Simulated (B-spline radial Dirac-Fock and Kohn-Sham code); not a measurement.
Auger decay of the L3 hole in Pa⁵⁺

System: protactinium as Pa⁵⁺, configuration 1s2 2s2 2p6 3s2 3p6 3d10 4s2 4p6 4d10 4f14 5s2 5p6 5d10 6s2 6p6, inside a Watson sphere of charge -5 and radius 3 Å (a model of the Madelung potential; inside it an electron's potential energy is raised by 24.0 eV).

Input file task.json (cfg lists n, l and occupation; rrms is the nuclear radius in fm):

```json
{"items": [{
  "Z": 91,
  "q": 5,
  "cfg": [[1, 0, 2], [2, 0, 2], [2, 1, 6], [3, 0, 2], [3, 1, 6], [3, 2, 10], [4, 0, 2], [4, 1, 6], [4, 2, 10], [4, 3, 14], [5, 0, 2], [5, 1, 6], [5, 2, 10], [6, 0, 2], [6, 1, 6]],
  "A": 231,
  "rrms": 5.6995,
  "watson": [-5, 3.0],
  "do": ["binding", "quiet", "decay"],
  "holes": ["K", "L1", "L2", "L3", "M1", "M2", "M3", "M4", "M5", "N1", "N2", "N3", "N4", "N5", "N6", "N7"]
}]}
```

Launch: `python xray_run.py task.json out`

Model: independent-particle radiative and Coulomb Auger rates from relativistic LDA hole-state orbitals, with Dirac-Fock energies. Program: an atomic code on a B-spline grid. Kinetic energies are configuration averages from the vacuum level; the two-hole energies are estimated from single-hole states.

| transition | kinetic energy (eV) | width (meV) | share (%) |
| --- | --- | --- | --- |
| L3-M1M3 | 7056.5 | 138 | 3.0 |
| L3-M2M3 | 7405.0 | 237 | 5.2 |
| L3-M1M5 | 7778.5 | 35.7 | 0.8 |
| L3-M2M5 | 8133.1 | 92.7 | 2.0 |
| L3-M3M3 | 8238.9 | 268 | 5.9 |
| L3-M3M4 | 8802.8 | 304 | 6.7 |
| L3-M3M5 | 8976.6 | 391 | 8.6 |
| L3-M4M4 | 9362.6 | 43.0 | 0.9 |
| L3-M4M5 | 9529.6 | 829 | 18.3 |
| L3-M5M5 | 9700.5 | 519 | 11.4 |
| L3-M2N3 | 10615.2 | 40.3 | 0.9 |
| L3-M3N1 | 11063.1 | 36.5 | 0.8 |
| L3-M3N2 | 11224.6 | 56.7 | 1.2 |
| L3-M3N3 | 11447.5 | 111 | 2.4 |
| L3-M3N4 | 11705.8 | 68.4 | 1.5 |
| L3-M3N5 | 11747.3 | 86.0 | 1.9 |
| L3-M4N3 | 12015.8 | 47.3 | 1.0 |
| L3-M5N3 | 12183.4 | 69.0 | 1.5 |
| L3-M4N5 | 12316.3 | 131 | 2.9 |
| L3-M5N4 | 12442.3 | 160 | 3.5 |
| L3-M5N5 | 12484.8 | 189 | 4.2 |
| L3-M5N6 | 12827.3 | 45.3 | 1.0 |
| L3-M5N7 | 12839.4 | 39.1 | 0.9 |
| L3-M5O5 | 13130.9 | 35.7 | 0.8 |

The listed channels hold 88 % of the non-radiative rate. Summed by principal shells, of 4.54 eV in all: LMM 63.7 %, LMN 27.1 %, LMO 4.9 %, LNN 2.7 %, LNO 1.0 %, LMP 0.4 %.

Values without a named source are computed, but for edge energies of neutral atoms, which are taken from tables.
